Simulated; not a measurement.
A geometry optimisation was started from the structure below. CH8Si3, drawn as C[Si][SiH2][SiH3].

```xyz
12

Si    -0.6544    -1.2775    -0.1886
Si     1.3961    -1.0556     0.6661
C      2.1963     0.4716    -0.0487
Si    -1.8397     0.5578     0.2705
H     -0.5604    -1.4450    -1.6463
H     -1.3125    -2.4513     0.4039
H      2.2498     0.3784    -1.1528
H      1.5936     1.3640     0.2180
H      3.2202     0.5801     0.3640
H     -1.1741     1.7259    -0.3249
H     -3.1923     0.4206    -0.2894
H     -1.9226     0.7310     1.7282
```
Charge 0, spin multiplicity 1.

Does this structure survive relaxation with B3LYP (VWN5)/def2-TZVP, restricted, and what comes out?

After 38 energy evaluations the energy has fallen by 42.5 kJ/mol and the intended bonds are there. The end point (C1): minimum.

Final geometry:
Bonds (Å): Si1–Si2 2.405, Si1–Si4 2.364, Si1–H5 1.493, Si1–H6 1.489, Si2–C3 1.910, C3–H7 1.101, C3–H8 1.093, C3–H9 1.091, Si4–H10 1.486, Si4–H11 1.485, Si4–H12 1.485; angles (°): Si2–Si1–Si4 107.9, Si2–Si1–H5 115.2, Si2–Si1–H6 112.5, Si4–Si1–H5 106.7, Si4–Si1–H6 106.5, H5–Si1–H6 107.6, Si1–Si2–C3 97.0, Si2–C3–H7 105.9, Si2–C3–H8 115.6, Si2–C3–H9 112.1, H7–C3–H8 106.1, H7–C3–H9 107.3, H8–C3–H9 109.3, Si1–Si4–H10 110.3, Si1–Si4–H11 111.2, Si1–Si4–H12 110.8, H10–Si4–H11 108.2, H10–Si4–H12 107.9, H11–Si4–H12 108.3.

Another start of this set ends 40.58 kJ/mol lower at this level ([SiH2]=C([SiH3])[SiH3]; C2v). Bonds are judged by distance (1.2 times the sum of covalent radii, 1.32 for bridging hydrogen, 1.5 where pieces are held stiffly; atoms across a flat four-ring of two O, N, S or halogen bridges, and doubly bridged s-block atoms, are not joined).
